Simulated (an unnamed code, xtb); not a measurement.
One start, two levels: H6S2Si2 (intended: SMILES [SiH3][SiH](S)S), torsions set: H5-Si1-Si2-S3 = -120 deg, S4-Si2-S3-H9 = 180 deg, S3-Si2-S4-H10 = -60 deg.

```xyz
10

Si     0.7808    -1.3988     0.1556
Si    -0.3012     0.4931    -0.3288
S     -1.3634     1.1703     1.4088
S      1.1153     1.9886    -0.9317
H      2.2236    -1.2015    -0.0472
H      0.3006    -2.4701    -0.7294
H      0.5226    -1.7637     1.5563
H     -1.2528     0.2479    -1.4225
H     -2.1270    -0.0104     1.4661
H      0.1014     2.9447    -1.1270
```
Charge 0, spin multiplicity 1.

With GFN2-xTB in xtb 6.7.1 the first stationary point (first-order saddle, 42i cm⁻¹; C1) lies 28.95 kJ/mol below the start; after following the imaginary mode down by a further 0.81 kJ/mol, the intended bonds are there; point group C1.

Problem. What does B3LYP (VWN5)-D3(BJ)/def2-TZVP, restricted in the unnamed code give from the same start?

Solution. The same connectivity: the first stationary point (minimum) lies 24.66 kJ/mol below the start; the intended bonds are there; point group C1.
Distances (Å): Si1–Si2 2.343, Si1–H5 1.481, Si1–H6 1.483, Si1–H7 1.483, Si2–S3 2.160, Si2–S4 2.145, Si2–H8 1.483, S3–H9 1.347, S4–H10 1.346; angles (°): Si2–Si1–H5 109.3, Si2–Si1–H6 111.3, Si2–Si1–H7 108.4, H5–Si1–H6 109.5, H5–Si1–H7 109.3, H6–Si1–H7 109.1, Si1–Si2–S3 111.4, Si1–Si2–S4 106.7, Si1–Si2–H8 111.7, S3–Si2–S4 107.5, S3–Si2–H8 108.4, S4–Si2–H8 111.0, Si2–S3–H9 94.5, Si2–S4–H10 95.3. B3LYP (VWN5)-D3(BJ): Another start of this set ends 5.04 kJ/mol lower at this level (same bonds; that end against this one: another conformation, H–S–Si–S torsions 55/61° against 65/166°; C1). Bonds are judged by distance (1.2 times the sum of covalent radii, 1.32 for bridging hydrogen, 1.5 where pieces are held stiffly; atoms across a flat four-ring of two O, N, S or halogen bridges, and doubly bridged s-block atoms, are not joined).
